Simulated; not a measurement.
Reactions of `[F][Al]([F])[I]`.

Computed with an electronic-structure code on PBE0-D4/def2-TZVP structures; ΔE is electronic, products minus reactants. CCSD(T)/CBS is the MP2 limit (def2-TZVPP, def2-QZVPP) plus CCSD(T) − MP2 in def2-TZVPP, frozen cores. This one scheme is used for every species, atoms too. DFT in def2-TZVPP. Open shells (•) are unrestricted, without spin–orbit coupling. Spin–orbit coupling would lower the free atoms: a little for Al, F; strongly for I. def2 core potentials past Kr. Bonds to I are less sure, by a few kJ/mol each and by 10 to 20 or more in all where they break to atoms, as the def2 sets lack core-valence functions. One conformer a species, not always the lowest. Close contacts that the SMILES don't draw, and that count in the energies: Al···F 1.99 Å in `[F][Al]([F])[S][AlH2]`.

```csv
reaction,PBE0-D4 (kcal/mol)
`[F][Al]([F])[I]` + `O=C=NB(F)F` → `O=C=[N][Al]([F])[F]` + `FB(F)I`,14.5
`[F][Al]([F])[I]` + CH₄ → `[CH3][Al]([F])[I]` + H–F,38.7
`[F][Al]([F])[I]` + `O[SiH3]` → `[F][Al]([F])[O][SiH3]` + HI,-0.7
`[F][Al]([F])[I]` + `CCO` → `CC[O][Al]([F])[F]` + HI,4.9
`[F][Al]([F])[I]` + `[AlH2][SH]` → `[F][Al]([F])[S][AlH2]` + HI,1.2
`[F][Al]([F])[I]` + `[SiH3]C1CC1` → `[F][Al]([F])[CH]1CC1` + `[SiH3]I`,11.4
`[F][Al]([F])[I]` → `[F][Al][F]`• + I•,86.5
`[F][Al]([F])[I]` + CH₃NH₂ → `C[NH][Al]([F])[F]` + HI,13.4
`[F][Al]([F])[I]` + `CC1C=N1` → `[CH3][Al]([F])[I]` + `FC1C=N1`,42.0
`[F][Al]([F])[I]` → Al• + 2 F• + I•,349.0
```

Task: Give the CCSD(T)/CBS values in the same order. (Estimate.)

Result: Computed: 13.4, 40.8, -2.3, 3.9, 1.8, 12.0, 91.6, 13.0, 46.9, 362.6 kcal/mol.

Largest T1 diagnostic: 0.018, for Al•.

Wall-clock times of runs on species here (2 to 12 atoms): PBE0-D4/def2-TZVPP single point (22 runs), 0.15 to 7.5 s each; PBE0-D4/def2-TZVP vibrational analysis (21 runs), 1.2 s to 3.8 min each. They ran on 2 to 4 threads of various AMD EPYC and Arm Neoverse processors (where recorded). Some hosts were shared with other jobs. The program was a development build.
